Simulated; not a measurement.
Ar VII, 12 electrons, occupied as [Ne] 3s2.

All-electron calculation, scalar-relativistic Kohn-Sham, PW91, spin-polarised, spherical densities, point nucleus. Program: a radial shooting solver on a logarithmic mesh with Libxc functionals.

Energy parts (hartree):
| part | energy |
|---|---|
| total | -518.04328 |
| kinetic | 520.96925 |
| electron-nucleus | -1184.65298 |
| Hartree | 173.50272 |
| exchange-correlation | -27.86226 |

Orbitals (lengths in bohr, moments of r in powers of bohr; r(max) is where P^2 peaks):
| orbital | occ. | eigenvalue (hartree) | r(max) |
|---|---|---|---|
| 1s | 2 | -119.0965 | 0.05606 |
| 2s | 2 | -15.06642 | 0.3374 |
| 2p | 6 | -12.63247 | 0.2791 |
| 3s | 2 | -4.27024 | 1.074 |
| 3p | 0 | -3.65018 | 1.107 |
| 3d | 0 | -2.76832 | 1.072 |
| 4s | 0 | -1.93064 | 2.379 |

The highest occupied level is 3s at -116.20 eV. Summed over all electrons, <r^2> = 4.650 bohr^2, which gives a Langevin (diamagnetic) susceptibility term of -3.68 x 10^-6 cm^3/mol. For comparison, the ionisation energy in NIST's Atomic Spectra Database is 124.4 eV (semi-empirical). In exact Kohn-Sham theory the highest level is minus the ionisation energy, but local and semilocal functionals leave it too shallow, through self-interaction and a potential that decays too fast; potentials with the right tail come closer. The density falls to 0.001 e/bohr^3 at r = 2.39 bohr.

The calculation behind this took 0.11 s of wall time on one thread (processor not recorded).
